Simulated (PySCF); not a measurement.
Computed shifts of a molecule C3H9FOSi, PBE/pcSseg-1 in PySCF, GIAO, gas phase, equivalent atoms averaged, in ppm (number of nuclei): ¹³C: 14.8 (1), 11.1 (1), -4.0 (1). ²⁹Si: 16.0 (1). ¹⁹F: -177.4 (1). ¹H: 2.00 (1), 1.30 (3), 0.76 (2), 0.46 (3). References: ¹³C against TMS (σ = 182.0 ppm); ²⁹Si against TMS (σ = 335.4 ppm); ¹⁷O against H2O (σ = 334.3 ppm); ¹⁹F against CFCl3 (σ = 133.6 ppm); ¹H against TMS (σ = 31.49 ppm), references at their B3LYP-D3(BJ)/def2-TZVP geometries, non-relativistic. The structure is a stationary point at B3LYP-D3(BJ)/def2-SVP. The values are those of a single conformer.

Question: Which molecule gave these data?
A) CC[Si](C)(O)F
B) C[C@H](O)[Si@H](C)F
C) CCCO[SiH2]F
D) C[C@H](F)CO[SiH3]

Answer: A, CC[Si](C)(O)F
